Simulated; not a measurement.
An input meant for the cluster Mo₂S₂⁺ (charge 1, doublet; atoms displaced at random, 0.03 Å in each coordinate).

```yaml
crystal:
  periodic: [false, false, false]
  atoms:
    - {symbol: Mo, position_ang: [-0.264530, 0.896835, -0.966035]}
    - {symbol: Mo, position_ang: [0.181032, -0.574704, 1.026327]}
    - {symbol: S, position_ang: [1.904797, 0.247863, -0.235798]}
    - {symbol: S, position_ang: [-1.854052, -0.488714, 0.093767]}
basis:
  gaussian: {orbitals: def2-mTZVPP, fitting: {mean_field: def2-universal-jkfit}, final_grid: {core_spheres: 20, valence_spheres: 16, degree: 47}}
total_charge: 1
magnetization: {spin_polarized: true, initial_magnetization: 1}
hamiltonian: {xc: {name: r2SCAN}, dispersion: d4}
relax: {f_tol: 0.0001, max_steps: 3}
```

```sh
$ dft run in.yaml --threads 4 --pin off --events-out ev --progress --plain --max-ram 3916MiB
```

Output, abridged:

```
Functional definition: r2SCAN
766 factors; integrals over basis functions are off by at most 1.2e0 eV
mean field evaluation 1: about -25367.6898 eV, gradient 4.1e1 eV
mean field evaluation 2: about -25276.4458 eV, gradient 1.1e2 eV
mean field evaluation 4: about -25299.0876 eV, gradient 1.2e2 eV
mean field evaluation 8: about -25377.1226 eV, gradient 5.4e0 eV
mean field evaluation 16: about -25377.8278 eV, gradient 2.0e-5 eV
mean field evaluation 32: about -25342.7914 eV, gradient 1.0e2 eV
mean field evaluation 64: about -25342.1128 eV, gradient 8.6e1 eV
mean field evaluation 96: about -25377.8573 eV, gradient 7.1e0 eV
mean field evaluation 128: about -25377.8346 eV, gradient 2.6e-1 eV
mean field evaluation 160: about -25376.6862 eV, gradient 4.9e0 eV
mean field evaluation 192: about -25376.8505 eV, gradient 3.2e0 eV
mean field -25378.12825928 eV, -932.6290116154 hartree, gradient 6.6e-6 eV, S^2 2.647776; 12 other end points of the search recorded, 0 dependent functions left out
reference -25378.12827753 eV, -932.6290122861 hartree; 30, 29 occupied and 90, 91 virtual orbitals, 766 factors
relax step   1: F+E_penalty+E_count = -25378.17110675 eV  Δ(F+E_penalty+E_count) = +0.000e0 eV  max|allowed force component| = 6.680e-1 eV/Å  Δτ_max = 0.0000 Å  (562 SCF iters, accepted)
766 factors; integrals over basis functions are off by at most 1.2e0 eV
mean field evaluation 224: about -25378.1822 eV, gradient 5.6e-2 eV
mean field -25378.18221963 eV, -932.6309946215 hartree, gradient 1.8e-5 eV, S^2 2.640763; 1 other end points of the search recorded, 0 dependent functions left out
reference -25378.18223782 eV, -932.6309952900 hartree; 30, 29 occupied and 90, 91 virtual orbitals, 766 factors
relax step   2: F+E_penalty+E_count = -25378.22509958 eV  Δ(F+E_penalty+E_count) = -5.399e-2 eV  max|allowed force component| = 1.734e-1 eV/Å  Δτ_max = 0.0563 Å  (116 SCF iters, accepted)
766 factors; integrals over basis functions are off by at most 1.2e0 eV
mean field -25378.17741491 eV, -932.6308180514 hartree, gradient 1.4e-5 eV, S^2 2.536822; 1 other end points of the search recorded, 0 dependent functions left out
reference -25378.17743297 eV, -932.6308187150 hartree; 30, 29 occupied and 90, 91 virtual orbitals, 766 factors
relax step   3: F+E_penalty+E_count = -25378.22030220 eV  Δ(F+E_penalty+E_count) = +4.797e-3 eV  max|allowed force component| = 4.789e-1 eV/Å  Δτ_max = 0.1189 Å  (109 SCF iters, rejected (line search))
Error: geometry relaxation did not converge after 3 steps: max|allowed force component| = 1.73e-1 eV/Å (threshold 1.0e-4). Raise `relax.max_steps` over both its present limit and 3, loosen `relax.f_tol`, or start from a geometry closer to equilibrium. Where this run's directory can be resumed (`checkpoint.write`), a resume goes on for up to `relax.max_steps` more
```

In this input the relaxation is allowed too few steps for its threshold. The SCF steps converged, but the relaxation ran out of steps.

Cost: the calculation behind this (4 atoms in its input) lasted 74 s of wall time on 4 threads of Arm Neoverse V2. The host was shared, and the program was a development build.
